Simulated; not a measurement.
Gas-phase electronic energies from the program, PBE0-D4/def2-TZVP geometries. CCSD(T)/CBS is the MP2 limit (def2-TZVPP, def2-QZVPP) plus CCSD(T) − MP2 in def2-TZVPP, frozen cores. This one scheme is used for every species. DFT in def2-TZVPP. B3LYP here is the variant with VWN-RPA as its local correlation; programs differ in this. For Ga outer-core shells are correlated without core-valence functions, which leaves a few kJ/mol of doubt a bond. Scalar relativity is left out up to krypton. Each species was taken in one conformer, which may not be the lowest.

Consider the ligand exchange at a Ga–C bond: `C[C](=O)[GaH][SiH3]` + `N[SiH3]` → `[SiH3][NH][GaH][SiH3]` + `CC=O`.

| level | ΔE (kJ/mol) |
| --- | --- |
| B3LYP | -78.4 |
| HF/def2-TZVPP | -96.4 |
| CCSD(T)/def2-TZVPP | -86.6 |
| CCSD/CBS(def2) | -87.3 |

Q: What does CCSD(T)/CBS give? (Estimate.)

A: Computed: -84.8 kJ/mol. The listed levels differ from it by 6.4, -11.6, -1.8, -2.5 kJ/mol.

Largest T1 diagnostic among the species: 0.017.

In def2-TZVPP, CCSD(T) changes the Hartree–Fock value by +9.8 kJ/mol (the triples alone add +2.5 kJ/mol) and MP2 changes it by +6.5 kJ/mol. From PBE to PBE0 (25 % exact exchange), in def2-TZVPP and without D4, ΔE moves by −8.3 kJ/mol.

CCSD(T)/CBS has its own doubt, a few kJ/mol and more with outer-core shells, so smaller differences from it don't rank the levels.

Wall times of runs on species here (7 to 12 atoms): PBE0-D4/def2-TZVPP single point (4 runs), 0.6 to 4.5 s each; MP2/def2-QZVPP single point (2 runs), 32 to 36 s each; CCSD(T)/def2-QZVPP single point, 49 s; CCSD(T)/def2-TZVPP single point (4 runs), 3.6 s to 6.4 min each. They ran on 4 threads of Arm Neoverse V1 or Arm Neoverse V2. The hosts were shared, and the program was a development build.
